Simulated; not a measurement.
H3Al2, SMILES `[AlH-][AlH2]` (charge -1, multiplicity 3).

Cartesian coordinates (Å):
SMILES: [AlH2][AlH-]
```xyz
5

Al     1.5906    -0.6015     0.1024
Al    -0.8516    -0.0751     0.0081
H      2.7842     0.5061    -0.0671
H     -1.9918    -1.2119     0.1819
H     -1.5314     1.3824    -0.2253
```
Charge -1, spin multiplicity 3.

Give the CASSCF energy and the corrected energy for SC-NEVPT2@CASSCF(2e,2o)/aug-cc-pVTZ // B3LYP-D3(BJ)/def2-TZVPD run with an electronic-structure code.


For a triplet with two electrons in two orbitals, the natural occupations are 1.00, 1.00 by construction, and CASSCF is the same as ROHF. The CASSCF energy is -485.5677 Ha and the corrected energy is -485.7298 Ha.
